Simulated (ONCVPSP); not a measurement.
## Building the ONCV potential for Li (BLYP, scalar-relativistic).

- Element: Li
- Generator: ONCVPSP 4.0.1
- Type: optimised norm-conserving Vanderbilt (ONCV)
- Functional: BLYP
- Relativity: scalar-relativistic
- Frozen core: [He]
- Valence charge: 1
- Reference configuration: 2s0.5 (charge +0.5)
- Partial waves: 2s: rc 2.80 bohr, ncon 4, nbas 7, qcut 2.9 1/bohr, 2 projectors, debl 2.6 Ha; p scattering state at 0.27 Ha: rc 2.80 bohr, ncon 4, nbas 7, qcut 2.9 1/bohr, 2 projectors, debl 1.5 Ha
- Local potential: polynomial inside 2.50 bohr (lpopt 5, dvloc0 6 Ha)
- Core correction: Teter function fitted to the true core (icmod 2), fcfact 0.7

In the p channel the program set the typed energies aside and used 0.050, 1.550 Ha.

(1) Estimate the cutoffs (Ha) at which the residual kinetic energy of the hardest occupied pseudo-wave falls to 1 and 0.1 mHa per electron.

(2) Does the potential have ghost states?

(3) Tests: 2s1; 2s0 2p1. Which has the largest error in its energy relative to the reference configuration, and how large is it?

Results:

(1) 2.4 Ha and 3.7 Ha. The cutoffs count occupied waves only; projector 2 of the s channel, the hardest unoccupied one, needs 19 Ha at the loose tolerance.

(2) No bound ghost flagged; no localised positive-energy state flagged.

(3) 2s1, with +2.9 meV (all-electron minus pseudo) on -2.01 eV.

The ONCVPSP run behind this took 1.8 s (wall time) on one thread (processor not recorded).
